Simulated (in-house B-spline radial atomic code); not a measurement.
# Relativistic contraction of the 7s shell in 2+ ions

Computed with a B-spline radial code for spherical atoms: non-relativistic Hartree-Fock (point nucleus) and Dirac-Hartree-Fock (finite nucleus), averages of the listed configurations; Dirac values are occupation-weighted means over j unless j is named.

```tsv
ion	configuration	<r>(7s) NR (bohr)	<r>(7s) Dirac (bohr)	contraction (%)
Lr2+	[Rn] 5f14 7s1	3.682	3.113	15.5
Rf2+	[Rn] 5f14 7s2	3.442	?	?
Db2+	[Rn] 5f14 6d2 7s1	3.453	2.852	17.4
Sg2+	[Rn] 5f14 6d3 7s1	3.36	?	?
Bh2+	[Rn] 5f14 6d4 7s1	3.277	2.645	19.3
Hs2+	[Rn] 5f14 6d5 7s1	3.202	?	?
```

(1) What does relativity do to 7s in Rf2+?

(2) What does relativity do to 7s in Sg2+?

(3) What does relativity do to 7s in Hs2+?

(4) Where among these is the contraction largest?

## Answers

(1) It contracts to 2.928 bohr, by 14.9 %.

(2) It contracts to 2.744 bohr, by 18.3 %.

(3) It contracts to 2.556 bohr, by 20.2 %.

(4) At Hs2+.

Run times: 12 timed runs behind this took 0.11 to 2.4 s of wall time each (median 0.98 s), on one thread (processor not recorded).
